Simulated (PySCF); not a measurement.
**Electron correlation in P (phosphorus, neutral)**

[Ne] 3s2 3p2 3d1, one real determinant (an excited configuration). All numbers are calculated (PySCF 2.14, no relativity, point nucleus, in dyall-acv3z). Frozen: [Ne]; 5 electrons correlated; the 26 highest virtual orbitals of each spin left out.

```
  level  correlation energy (mhartree)
   CCSD                         -96.09
    (T)                         -22.46
CCSD(T)                        -118.55
```

Diagnostics: T1 = 0.018, D1 = 0.0391, largest double amplitude 0.427.

The real determinant used has ⟨L²⟩ near 8 against 12 for a pure F term, so it mixes terms. The outer electron is Rydberg-like, and this basis confines it to a smaller radius and binds it less than a complete one would. A double-excitation amplitude exceeds 0.15, a sign of near-degeneracy.

Cost of the coupled-cluster step: roughly 50 core-seconds, for 5 correlated electrons.

Iterations:

```
CC2 = 0
CCSD nocc = (np.int64(4), np.int64(1)), nmo = (82, 82)
frozen orbitals [[0, 1, 2, 3, 4, 87, 88, 89, 90, 91, 92, 93, 94, 95, 96, 97, 98, 99, 100, 101, 102, 103, 104, 105, 106, 107, 108, 109, 110, 111, 112], [0, 1, 2, 3, 4, 87, 88, 89, 90, 91, 92, 93, 94, 95, 96, 97, 98, 99, 100, 101, 102, 103, 104, 105, 106, 107, 108, 109, 110, 111, 112]]
max_cycle = 100
direct = 0
conv_tol = 1e-08
conv_tol_normt = 1e-06
diis_space = 8
diis_start_cycle = 0
Init t2, MP2 energy = -0.0838705878845517
Init E_corr(UCCSD) = -0.0838705879228533
cycle = 1  E_corr(UCCSD) = -0.0996955931057585  dE = -0.0158250052  norm(t1,t2) = 0.087485
cycle = 2  E_corr(UCCSD) = -0.105315335174028  dE = -0.00561974207  norm(t1,t2) = 0.0649142
cycle = 3  E_corr(UCCSD) = -0.108260495429236  dE = -0.00294516026  norm(t1,t2) = 0.0623687
cycle = 4  E_corr(UCCSD) = -0.110928540596985  dE = -0.00266804517  norm(t1,t2) = 0.0717501
cycle = 5  E_corr(UCCSD) = -0.114167503597886  dE = -0.003238963  norm(t1,t2) = 0.0524594
cycle = 6  E_corr(UCCSD) = -0.110704775920622  dE = 0.00346272768  norm(t1,t2) = 0.0526044
cycle = 7  E_corr(UCCSD) = -0.107582013111911  dE = 0.00312276281  norm(t1,t2) = 0.052575
cycle = 8  E_corr(UCCSD) = -0.0929425652947818  dE = 0.0146394478  norm(t1,t2) = 0.0459827
cycle = 9  E_corr(UCCSD) = -0.104649215988203  dE = -0.0117066507  norm(t1,t2) = 0.0195687
cycle = 10  E_corr(UCCSD) = -0.0954474367969069  dE = 0.00920177919  norm(t1,t2) = 0.0323848
cycle = 11  E_corr(UCCSD) = -0.0973392488902042  dE = -0.00189181209  norm(t1,t2) = 0.00438367
cycle = 12  E_corr(UCCSD) = -0.096006417575505  dE = 0.00133283131  norm(t1,t2) = 0.00551746
cycle = 13  E_corr(UCCSD) = -0.0963704245544479  dE = -0.000364006979  norm(t1,t2) = 0.000714844
cycle = 14  E_corr(UCCSD) = -0.0960229494865281  dE = 0.000347475068  norm(t1,t2) = 0.00122353
cycle = 15  E_corr(UCCSD) = -0.0961349123932076  dE = -0.000111962907  norm(t1,t2) = 0.000294129
cycle = 16  E_corr(UCCSD) = -0.0960875111763413  dE = 4.74012169e-05  norm(t1,t2) = 0.000213134
cycle = 17  E_corr(UCCSD) = -0.0960999726819565  dE = -1.24615056e-05  norm(t1,t2) = 2.12656e-05
cycle = 18  E_corr(UCCSD) = -0.0960896078432004  dE = 1.03648388e-05  norm(t1,t2) = 4.72262e-05
cycle = 19  E_corr(UCCSD) = -0.0960896656527936  dE = -5.78095932e-08  norm(t1,t2) = 2.53587e-06
cycle = 20  E_corr(UCCSD) = -0.0960896800466335  dE = -1.43938399e-08  norm(t1,t2) = 9.50426e-07
cycle = 21  E_corr(UCCSD) = -0.0960896777821262  dE = 2.26450726e-09  norm(t1,t2) = 3.31549e-07
UCCSD converged
E(UCCSD) = -340.4745689795448  E_corr = -0.0960896777821262
UCCSD(T) correction = -0.0224630576704928
```

The reference is one real determinant that mixes LS terms of this configuration.
